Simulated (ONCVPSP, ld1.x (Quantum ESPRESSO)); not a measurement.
**Hardness and transferability of assorted potentials**

Generated with ld1.x 7.5 (TM, RRKJ, ultrasoft, PAW), atompaw 4.2 or ONCVPSP 4.0.1. The cutoff is in Ry: for ld1.x and atompaw files where the sum of valence levels is converged to 10 mRy in a Bessel basis, for ONCV files where the hardest occupied wave has 1 mHa per electron of residual kinetic energy. The error is the largest all-electron minus pseudo excitation energy over each file’s own test configurations (ionisations up to +4, promotions, holes and added fractions of an electron), all of which were solved. The labels leave out finer settings (local radius, basis sizes, second energies), which also bear on the numbers. Spin-polarised tests are not counted. The rows are a selection from randomly drawn settings: files with unsolved tests, undetermined cutoffs or missed reference levels are left out.

A true bound ghost makes a file unfit for plane-wave use even where its test errors are small: the radial tests pick states by their node count and pass the ghost by.

```csv
element,potential,cutoff (Ry),largest error (meV),bound ghosts
P,"ONCV, PBE, scalar-relativistic, rc 1.15/1.55/1.65 (spd), local smoothed, core correction yes, reference 3s2 3p3, qcut 6/6/5.7, projectors 1/3/2",71,+154,none
Co,"ONCV, PBEsol, scalar-relativistic, rc 1.20/1.05/1.00 (spd), local smoothed, core correction no, reference 3s2 3p6 3d7 4s1, qcut 8.5/7.6/14.4, projectors 2/1/2",171,+20,none
Zr,"ONCV, PBEsol, scalar-relativistic, rc 2.00/1.35/2.25 (spd), local smoothed, core correction no, reference 4s2 4p6 4d2 5s2, qcut 5/6/6.6, projectors 2/3/3",43,-288,"p, d"
Rh,"TM semilocal, LDA (PZ), scalar-relativistic, rc 2.50/3.50/1.35 (spd), local p, core correction no, reference 4d8 5s0 5p1",70,-60,none
Cd,"ONCV, LDA (Perdew-Zunger), scalar-relativistic, rc 1.60/1.50/1.70 (spd), local smoothed, core correction no, reference 4s2 4p6 4d10 5s2, qcut 8.5/9.6/7.5, projectors 2/2/1",50,-18,none
Sn,"TM semilocal, PBE, scalar-relativistic, rc 1.55/2.50/1.55 (spd), local d, core correction no, reference 4d10 5s2 5p2",90,+151,none
Sb,"ONCV, PBE, scalar-relativistic, rc 1.90/2.05/1.40 (spd), local d, core correction yes, reference 4d10 5s2 5p2.5, qcut 3/3.6/9.9, projectors 3/2/0",80,-4.5,none
Po,"ONCV, PBE, scalar-relativistic, rc 1.85/2.50/1.50 (spd), local smoothed, core correction no, reference 5d10 6s2 6p4, qcut 2.9/3.5/8.9, projectors 2/2/2",57,-35,none
```

(1) Fill in the row for Cu: ONCV, PBE, scalar-relativistic, rc 0.75/1.50/1.25 (spd), local smoothed, core correction yes, reference 3s2 3p6 3d10 4p1, qcut 8.8/10.4/14.3, projectors 2/2/2.

(2) Fill in the row for O: ONCV, PBE, scalar-relativistic, rc 0.85/1.10 (sp), local smoothed, core correction no, reference 2s2 2p4, qcut 9.4/15.4, projectors 2/1.

## Answers

(1) cutoff 735 Ry, largest error -0.5 meV, bound ghosts: none.

(2) cutoff 118 Ry, largest error +653 meV, bound ghosts: none.

Time and hardware: 10 timed runs behind this took 2 to 13 s of wall time each (median 6 s), on one thread (processor not recorded).
